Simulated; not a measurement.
Relaxations of different proposals for one formula. Al(Me)2, drawn as [CH3][Al][CH3]. Multiplicity 2 throughout.

Atoms are numbered as in this geometry, which each start damages in one way:

```xyz
9

Al     0.5853    -0.0638     0.7035
C      1.4109     0.1861    -1.1241
H      2.1274    -0.5984    -1.3894
H      1.9522     1.1369    -1.1965
H      0.6530     0.1964    -1.9169
C     -1.3801    -0.1934     1.1539
H     -1.8630    -1.0718     0.7084
H     -1.9549     0.6796     0.8212
H     -1.5308    -0.2715     2.2399
```
Charge 0, spin multiplicity 2.

Calculation: B3LYP (VWN5)/def2-TZVP, unrestricted.

|  | start | first stationary point | final structure | point group | ΔE (kcal/mol) |
|---|---|---|---|---|---|
| A | all coordinates scaled by 0.88 | minimum | same bonds | C2v | 0.0 |
| B | every atom displaced at random, sigma 0.10 A | minimum | same bonds | C2v | 0.0 |
| C | positions of Al1 and C2 exchanged | minimum | C[CH][AlH2] | Cs | 22.6 |
| D | every atom displaced at random, sigma 0.30 A | minimum | same bonds | C2v | 0.0 |
| E | bond C2-H5 stretched by 0.9 A | minimum | same bonds | C2v | 0.0 |
| F | every atom displaced at random, sigma 0.20 A | minimum | same bonds | C2v | 0.0 |
| G | bond Al1-C6 stretched by 1.4 A | minimum | same bonds; against A: another conformation or arrangement | C2 | 0.0 |

ΔE is the electronic energy of the final structure above the lowest one found. Bonds are judged by distance (1.2 times the sum of covalent radii, 1.32 for bridging hydrogen, 1.5 where pieces are held stiffly; atoms across a flat four-ring of two O, N, S or halogen bridges, and doubly bridged s-block atoms, are not joined). A few starts can't show that the lowest structure is among them.
